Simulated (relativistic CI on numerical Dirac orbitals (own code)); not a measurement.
Calculated at this level of theory: Dirac-Coulomb-Breit CI, orbitals from a KLI potential per configuration, model QED (radiative potential, 1s self-energy scaled to tabulated hydrogen-like ionisation energies), unscaled Slater integrals (own radial code, finite nucleus).

The strongest absorption lines from the ground level of an ion, among the configurations computed and to levels below about 43500 eV (vacuum wavelength in nm, gf): 0.02866 (0.023), 0.02906 (0.024), 0.03130 (0.05), 0.03226 (0.061), 0.03906 (0.14), 0.04293 (0.27), 0.12552 (0.56), 3.7715 (0.0064).

Q: Which ion is it?
A. Ts CXV
B. Hs CIV
C. Es XCVII
D. Hs CVI

A: D. Hs CVI has 3 electrons and the ground level 2s ²S1/2; the strongest line goes to 2p ²P°3/2. The pattern of lines fixes the number of electrons, and along that sequence the line energies rise steadily with the charge (about as its square where n changes within one kind of shell, about linearly where n is kept but much faster in heavy ions where fine structure, which grows about as Z⁴, sets the gap, and irregularly where shells cross), which fixes Z. Configurations outside the model, such as inner-shell arrays, can give stronger lines. At this charge energies of transitions that change n are usually good to better than 1 %, and those within a shell (Δn = 0) to a few per cent.

Time and hardware: the run behind this needed 1.1 s of wall time on one thread (processor not recorded).
